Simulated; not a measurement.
Values are calculated unless marked as measured or tabulated.
Species: Fr XLI. Configuration: [Kr] 4d10 4f1.

Code: a radial shooting solver on a logarithmic mesh with Libxc functionals. Model: scalar-relativistic Kohn-Sham, SCAN, spin-polarised, spherical densities, finite nucleus; open shells are filled with parallel spins first (spin-orbit coupling, left out, can overturn this in heavy ions); meta-GGA in the generalised Kohn-Sham scheme; Fermi nuclear charge, rms radius 5.6951 fm.

Energy parts (eV):
| part | energy |
|---|---|
| total | -634047.82 |
| kinetic | 733220.79 |
| electron-nucleus | -1510469.42 |
| Hartree | 153000.66 |
| exchange-correlation | -9799.85 |

Orbitals (lengths in bohr, moments of r in powers of bohr; r(max) is where P^2 peaks; r(90%) holds 90 % of the orbital's charge):
\begin{tabular}{lrrrrrr}
orbital & occ. & eigenvalue (eV) & <r^4> & r(90%) & <r^2> & r(max) \\ \hline
1s down & 1 & -103107.9 & 2.626e-07 & 0.0273 & 0.0003057 & 0.008953 \\
1s up & 1 & -103107.9 & 2.626e-07 & 0.0273 & 0.0003057 & 0.008953 \\
2s up & 1 & -20275.76 & 0.00003690 & 0.0969 & 0.004597 & 0.05249 \\
2s down & 1 & -20275.64 & 0.00003689 & 0.0969 & 0.004597 & 0.05249 \\
2p up & 3 & -17401.47 & 0.00003198 & 0.0935 & 0.004006 & 0.04426 \\
2p down & 3 & -17401.37 & 0.00003198 & 0.0934 & 0.004006 & 0.04426 \\
3s up & 1 & -6274.451 & 0.001272 & 0.234 & 0.02911 & 0.1478 \\
3s down & 1 & -6272.373 & 0.001270 & 0.234 & 0.02909 & 0.1478 \\
3p up & 3 & -5457.540 & 0.001449 & 0.242 & 0.03052 & 0.1492 \\
3p down & 3 & -5455.292 & 0.001448 & 0.242 & 0.03050 & 0.1491 \\
3d up & 5 & -4692.758 & 0.001103 & 0.227 & 0.02528 & 0.1219 \\
3d down & 5 & -4690.958 & 0.001101 & 0.227 & 0.02526 & 0.1219 \\
4s up & 1 & -2635.874 & 0.02115 & 0.469 & 0.1230 & 0.3213 \\
4s down & 1 & -2632.918 & 0.02119 & 0.469 & 0.1231 & 0.3213 \\
4p up & 3 & -2345.803 & 0.02623 & 0.496 & 0.1361 & 0.3368 \\
4p down & 3 & -2343.050 & 0.02628 & 0.496 & 0.1363 & 0.3368 \\
4d up & 5 & -2044.415 & 0.02847 & 0.509 & 0.1392 & 0.3339 \\
4d down & 5 & -2041.533 & 0.02855 & 0.509 & 0.1394 & 0.3340 \\
4f up & 1 & -1749.801 & 0.02302 & 0.486 & 0.1206 & 0.2790 \\
\end{tabular}

The highest occupied level is 4f up at -1749.8 eV. The spin density at the nucleus is -17.41 e/bohr^3 (1s -0.01, 2s -5.39, 3s -49.24, 4s 37.22). For comparison, the ionisation energy in NIST's Atomic Spectra Database is 1810 eV (theoretical). In exact Kohn-Sham theory the highest level is minus the ionisation energy, but local and semilocal functionals leave it too shallow, through self-interaction and a potential that decays too fast; potentials with the right tail come closer. The electron density at the nucleus is 4.454e+06 e/bohr^3 (large components only).

Empty levels of this run are not shown, since the potential may be unsettled where no density lies.

The calculation behind this needed 0.2 s (wall time) on one thread (processor not recorded).
